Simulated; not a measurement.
Reactions of `[SiH3][CH2][AlH][Cl]`.

Gas-phase electronic energies from the program, PBE0-D4/def2-TZVP geometries. CBS: MP2 limit from def2 TZ/QZ plus the TZ coupled-cluster correction, frozen cores. This one scheme is used for every species. Elements past krypton have def2 core potentials. For In outer-core shells are correlated without core-valence functions, which leaves a few kJ/mol of doubt a bond. Scalar relativity is left out up to krypton. One conformer a species, not always the lowest. Close contacts that the SMILES don't draw, and that count in the energies: O···B 1.68 Å in `BCO`.

Question: Order these by ΔE at CCSD(T)/CBS, lowest first. (An estimate is asked.)
A. `[SiH3][CH2][AlH][Cl]` + `BCO` → `BC[O][AlH][Cl]` + `C[SiH3]`
B. `[SiH3][CH2][AlH][Cl]` + `F[SiH](F)S[SiH3]` → `[SiH3][CH2][AlH][S][SiH3]` + `F[SiH](F)Cl`
C. `[SiH3][CH2][AlH][Cl]` + `[NH2][ZnH]` → `[NH2][Zn][AlH][Cl]` + `C[SiH3]`
D. `[SiH3][CH2][AlH][Cl]` → `C[SiH]([AlH2])Cl`
E. `[SiH3][CH2][AlH][Cl]` + `C#C[SiH2]C#C` → `C#C[SiH2][AlH][Cl]` + `C#CC[SiH3]`
F. `[SiH3][CH2][AlH][Cl]` + `[CH3][InH2]` → `[CH3][InH][CH2][SiH3]` + `[AlH2][Cl]`
G. `[SiH3][CH2][AlH][Cl]` + `OB1N[SiH2]1` → `[SiH3]OB1N[SiH2]1` + `[CH3][AlH][Cl]`
H. `[SiH3][CH2][AlH][Cl]` + `O[BH][AlH2]` → `[AlH2][BH]O[SiH3]` + `[CH3][AlH][Cl]`

Answer: A (-123.6 kJ/mol), G (-87.3 kJ/mol), H (-70.9 kJ/mol), C (-22.8 kJ/mol), B (+6.8 kJ/mol), F (+17.3 kJ/mol), E (+71.5 kJ/mol), D (+92.0 kJ/mol).

Largest T1 diagnostic: 0.016, for `[NH2][ZnH]`.

Wall-clock times of runs on species here (4 to 14 atoms): PBE0-D4/def2-TZVP relaxation (21 runs), 1.8 s to 2.3 min each; PBE0-D4/def2-TZVP vibrational analysis (17 runs), 2.9 s to 5.4 min each. They ran on 2 to 4 threads of various AMD EPYC, Arm Neoverse and Intel Xeon processors (where recorded). Some hosts were shared with other jobs. The program was a development build.
